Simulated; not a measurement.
Ac3+, 86 electrons, occupied as [Rn]. All-electron calculation, scalar-relativistic Kohn-Sham, BLYP, spin-unpolarised, spherical densities, finite nucleus; Fermi nuclear charge, rms radius 5.6697 fm. Program: a radial shooting solver on a logarithmic mesh with Libxc functionals.

Unscreened Slater integrals over Kohn-Sham orbitals (hartree).

\begin{tabular}{lr}
integral & value \\ \hline
F0(6p,6p) & 0.46688 \\
F2(6p,6p) & 0.25641 \\
F0(6p,6s) & 0.50715 \\
G1(6p,6s) & 0.31947 \\
F0(6p,5d) & 0.56767 \\
F2(6p,5d) & 0.19166 \\
G1(6p,5d) & 0.060199 \\
G3(6p,5d) & 0.056527 \\
F0(6p,5p) & 0.58099 \\
F2(6p,5p) & 0.16209 \\
G0(6p,5p) & 0.028061 \\
G2(6p,5p) & 0.038640 \\
F0(6s,6s) & 0.56598 \\
F0(6s,5d) & 0.66510 \\
G2(6s,5d) & 0.12057 \\
F0(6s,5p) & 0.68597 \\
G1(6s,5p) & 0.059525 \\
F0(5d,5d) & 0.93660 \\
F2(5d,5d) & 0.49670 \\
F4(5d,5d) & 0.33730 \\
F0(5d,5p) & 1.0126 \\
F2(5d,5p) & 0.52740 \\
G1(5d,5p) & 0.65503 \\
G3(5d,5p) & 0.41235 \\
F0(5p,5p) & 1.1159 \\
F2(5p,5p) & 0.60289 \\
\end{tabular}

Cost: the calculation behind this took 0.14 s (wall time) on one thread (processor not recorded).
